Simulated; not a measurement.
Reaction (cleavage of the Si–Si bond): `[SiH3][SiH]1CC1` + `C=CCN` → `C=CCN[SiH3]` + `C1C[SiH2]1`

Program: an electronic-structure code. Geometries: PBE0-D4/def2-TZVP. ΔE: electronic, gas phase. CCSD(T)/CBS adds triple-zeta CCSD(T) − MP2 to the extrapolated MP2 energy (def2 sets, frozen cores). Functionals use def2-TZVPP. B3LYP here is the variant with VWN-RPA as its local correlation; programs differ in this. One conformer a species, not always the lowest.

Q: Is it downhill or uphill in electronic energy at CCSD(T)/CBS, and by how much? (Best estimate.)

A: The calculation gave: Downhill: ΔE = -40.4 kJ/mol.

Q: What do these levels give: r2SCAN-D4, B3LYP-D4, PBE0, B3LYP, MP2/def2-TZVPP, HF/def2-QZVPP? (An estimate is asked.)

A: The calculation gave: r2SCAN-D4 -35.4, B3LYP-D4 -42.2, PBE0 -28.3, B3LYP -40.9, MP2/def2-TZVPP -46.6, HF/def2-QZVPP -58.0 kJ/mol.

Largest T1 diagnostic among the species: 0.012.

In def2-TZVPP, CCSD(T) changes the Hartree–Fock value by +17.1 kJ/mol (the triples alone add +2.6 kJ/mol) and MP2 changes it by +10.2 kJ/mol. From PBE to PBE0 (25 % exact exchange), in def2-TZVPP and without D4, ΔE moves by −5.3 kJ/mol.

Wall times of runs on species here (9 to 14 atoms): PBE0-D4/def2-TZVPP single point (4 runs), 1.9 to 4.7 s each; PBE0-D4/def2-TZVP vibrational analysis (3 runs), 86 s to 4.2 min each. They ran on 2 to 4 threads of Arm Neoverse N1 or Intel Xeon Platinum 8175M (where recorded). Some hosts were shared, so the times are rough. The program was a development build.
